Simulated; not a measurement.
A set of 12 reactions (hydrogenolysis), with CCSD(T)/CBS values in kJ/mol:

```
                                                                             reaction     ΔE
                                        `OC(O)(F)N[SiH3]` + H₂ → `OC(O)F` + `N[SiH3]`  -34.7
                             `[SiH3][SiH](S)[AsH2]` + H₂ → `[SiH3][SiH2]S` + `[AsH3]`   21.6
                                             `C=C(N)[Te]C` + H₂ → `C=C(N)[TeH]` + CH₄  -54.7
                        `[BH2][GaH][CH2][SiH2]F` + H₂ → `[BH2][GaH][CH3]` + `F[SiH3]`    6.5
                                                      `OBC[SiH3]` + H₂ → `CBO` + SiH₄  -13.1
                                          `Cl[Si](Cl)(I)I` + H₂ → `Cl[SiH](Cl)I` + HI   60.4
                                         `C[S][AlH][GeH3]` + H₂ → `C[S][AlH2]` + GeH₄   14.8
                                              `SB1N[SiH2]1` + H₂ → `B1N[SiH2]1` + H₂S   44.3
                                 `O/[C]([AlH2])=C\Cl` + H₂ → `[AlH2]/[CH]=C/Cl` + H₂O  -84.3
`[SiH3][SiH2][SiH2][GeH2][SiH2][SiH3]` + H₂ → `[SiH3][SiH2][GeH2][SiH2][SiH3]` + SiH₄   -8.8
                                                `[SiH3]BB1CC1` + H₂ → `BB1CC1` + SiH₄  -19.9
                                          `NC1=C[SiH2]C1` + H₂ → `C1=C[SiH2]C1` + NH₃  -38.2
```

Program: an electronic-structure code. Geometries: PBE0-D4/def2-TZVP. ΔE: electronic, gas phase. CCSD(T)/CBS is the MP2 limit (def2-TZVPP, def2-QZVPP) plus CCSD(T) − MP2 in def2-TZVPP, frozen cores. This one scheme is used for every species. Double bonds are as drawn, so ΔE can hold a change between cis and trans. Functionals use def2-TZVPP. B3LYP here is the variant with VWN-RPA as its local correlation; programs differ in this. Elements past krypton have def2 core potentials. For As, Ga, Ge, I, Te outer-core shells are correlated without core-valence functions, which leaves a few kJ/mol of doubt a bond. Scalar relativity is left out up to krypton. One conformer a species, not always the lowest.

Q: Give the mean, mean absolute and largest difference (level minus CCSD(T)/CBS, kJ/mol) for: PBE0-D4, ωB97X-V, B2PLYP, PBE, r2SCAN, PBE0, B3LYP, HF/def2-TZVPP, MP2/def2-TZVPP, SCS-MP2/def2-TZVPP, CCSD/def2-TZVPP, HF/def2-QZVPP, SCS-MP2/def2-QZVPP, MP2/CBS(def2). (Estimate.)

A: the program gave:
| level | mean | mean absolute | largest |
| --- | --- | --- | --- |
| PBE0-D4 | 3.6 | 5.3 | 13.9 |
| ωB97X-V | -2.6 | 6.5 | -10.7 |
| B2PLYP | -7.2 | 8.4 | -13.7 |
| PBE | 1.2 | 6.9 | 16.1 |
| r2SCAN | 3.4 | 5.6 | 15.6 |
| PBE0 | -3.2 | 6.3 | -13.3 |
| B3LYP | -12.5 | 13.7 | -23.6 |
| HF/def2-TZVPP | -30.4 | 30.4 | -46.8 |
| MP2/def2-TZVPP | 3.2 | 4.1 | 9.5 |
| SCS-MP2/def2-TZVPP | -4.8 | 5.2 | -12.3 |
| CCSD/def2-TZVPP | -9.4 | 9.4 | -20.8 |
| HF/def2-QZVPP | -30.9 | 30.9 | -47.6 |
| SCS-MP2/def2-QZVPP | -3.3 | 3.9 | -10.1 |
| MP2/CBS(def2) | 6.5 | 6.5 | 20.4 |

The largest T1 diagnostic in the set is 0.016, for `[SiH3]BB1CC1` (customary mark 0.02).

CCSD(T)/CBS is a level of theory with its own doubt, and the functionals carry their triple-zeta basis error, so these figures describe this set and don't rank the functionals.

Wall times of runs on species here (2 to 20 atoms): PBE0-D4/def2-TZVPP single point (35 runs), 0.05 to 17 s each on 2 to 4 threads, plus one NVIDIA H100 GPU for 2 of the runs; wB97X-V/def2-TZVPP single point (35 runs), 0.15 to 30 s each on 2 to 4 threads, plus one NVIDIA H100 GPU for 2 of the runs; CCSD(T)/def2-QZVPP single point (12 runs), 0.15 s to 2.5 min each on 2 to 4 threads, plus one NVIDIA H100 GPU for one of the runs; MP2/def2-QZVPP single point (23 runs), 8.5 to 76 s each on 2 to 4 threads, plus one NVIDIA H100 GPU for 2 of the runs; CCSD(T)/def2-TZVPP single point (35 runs), 0.1 s to 14 min each on 2 to 4 threads, plus one NVIDIA H100 GPU for 4 of the runs; PBE0-D4/def2-TZVP vibrational analysis (25 runs), 0.15 s to 3.4 min each on 2 to 4 threads. They ran on various AMD EPYC, Arm Neoverse and Intel Xeon processors (where recorded). Some hosts and some GPUs were shared, so the times are rough. The program was a development build.
